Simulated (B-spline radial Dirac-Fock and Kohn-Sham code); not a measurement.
**Relativistic shifts of the levels of Pu⁷⁵⁺**

System: the Pu⁷⁵⁺ ion, configuration [Ar] 3d1.

Both columns are ΔSCF binding energies of the configuration average from a radial B-spline solver: non-relativistic Hartree-Fock with a point nucleus, and Dirac-Fock with a finite nucleus and the Coulomb interaction alone, averaged over the two j levels with weights 2j+1.

```csv
shell,Hartree-Fock (eV),Dirac-Fock (eV),shift (eV),shift (%)
1s,112001.0,129130.4,+17129.43,+15.29
2s,24636.0,29569.4,+4933.41,+20.03
2p,24080.7,25894.8,+1814.12,+7.53
3s,10034.6,11536.0,+1501.41,+14.96
3p,9791.0,10451.5,+660.44,+6.75
3d,9471.1,9570.8,+99.70,+1.05
```

Relativity binds 1s, 2s, 2p, 3s, 3p, 3d more strongly, among those listed most of all 2s in relative terms.

Values without a named source are computed, but for edge energies of neutral atoms, which are taken from tables.
